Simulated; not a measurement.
Reactions of C₂H₆AlFSi, SMILES `FC=[C]([AlH2])[SiH3]`.

Computed with an electronic-structure code on PBE0-D4/def2-TZVP structures; ΔE is electronic, products minus reactants. CCSD(T)/CBS adds triple-zeta CCSD(T) − MP2 to the extrapolated MP2 energy (def2 sets, frozen cores). This one scheme is used for every species, atoms too. For atomizations the MP2-based limit and the directly extrapolated one differ by several kJ/mol either way, and by 10 to 25 for some Ge, Se and Sn compounds, so smaller differences from it don't rank the levels. Double bonds are as drawn, so ΔE can hold a change between cis and trans. Functionals use def2-TZVPP. No spin–orbit coupling; open shells (•) take unrestricted orbitals. Spin–orbit coupling would lower the free atoms: a little for Al, C, F, Si. For Ga outer-core shells are correlated without core-valence functions, so the limit isn't a true one: a few kJ/mol of doubt a bond, and 10 to 20 or more in all where bonds break to atoms. Scalar relativity is left out up to krypton. Each species was taken in one conformer, which may not be the lowest.

```
                                                                                       reaction  CCSD(T)/CBS(def2) (kJ/mol)
                                       `F/C=[C](/[AlH2])[SiH3]` + H₂ → `F/C=[CH]/[AlH2]` + SiH₄                          -9
                                `F/C=[C](/[AlH2])[SiH3]` + H₂O → `O/C=[C](\[AlH2])[SiH3]` + H–F                           ?
                                            `F/C=[C](/[AlH2])[SiH3]` → `F/[C]([AlH2])=C\[SiH3]`                          24
                             `F/C=[C](/[AlH2])[SiH3]` + `NCF` → `FC[NH][AlH2]` + `F/C=C/[SiH3]`                         -65
           `F/C=[C](/[AlH2])[SiH3]` + `C#C[SiH](F)F` → `F[SiH](F)C#C[SiH3]` + `F/C=[CH]/[AlH2]`                           ?
                                    `F/C=[C](/[AlH2])[SiH3]` + H–F → `F/C=[C](\F)[AlH2]` + SiH₄                         120
        `F/C=[C](/[AlH2])[SiH3]` + `OC[SiH2][SiH3]` → `[AlH2][O]C[SiH2][SiH3]` + `F/C=C/[SiH3]`                        -113
`F/C=[C](/[AlH2])[SiH3]` + `[OH][Ga]([OH])[Cl]` → `[OH][Ga]([Cl])[O][SiH3]` + `F/C=[CH]/[AlH2]`                           ?
                      `F/C=[C](/[AlH2])[SiH3]` + `[SiH3]S` → `[AlH2][S][SiH3]` + `F/C=C/[SiH3]`                        -100
                                        `F/C=[C](/[AlH2])[SiH3]` → Al• + 2 C• + F• + 6 H• + Si•                        3735
```

(1) Fill in the missing values. (Best estimate.)

Largest T1 diagnostic: 0.018, for Al•.

Results:

(1) The program gave: `F/C=[C](/[AlH2])[SiH3]` + H₂O → `O/C=[C](\[AlH2])[SiH3]` + H–F: -19.2 kJ/mol; `F/C=[C](/[AlH2])[SiH3]` + `C#C[SiH](F)F` → `F[SiH](F)C#C[SiH3]` + `F/C=[CH]/[AlH2]`: -23.8 kJ/mol; `F/C=[C](/[AlH2])[SiH3]` + `[OH][Ga]([OH])[Cl]` → `[OH][Ga]([Cl])[O][SiH3]` + `F/C=[CH]/[AlH2]`: -87.0 kJ/mol.

Wall times of runs on species here (2 to 14 atoms): PBE0-D4/def2-TZVPP single point (20 runs), 0.05 to 6.5 s each on 2 to 4 threads; PBE0-D4/def2-TZVP relaxation (20 runs), 0.15 to 77 s each on 2 to 4 threads, plus one NVIDIA H100 GPU for one of the runs; CCSD(T)/def2-TZVPP single point (20 runs), 0.1 s to 17 min each on 2 to 4 threads, plus one NVIDIA H100 GPU for one of the runs; PBE0-D4/def2-TZVP vibrational analysis (15 runs), 0.15 s to 2.7 min each on 2 to 4 threads. They ran on various AMD EPYC, Arm Neoverse and Intel Xeon processors (where recorded). Some hosts and some GPUs were shared, and the program was a development build.
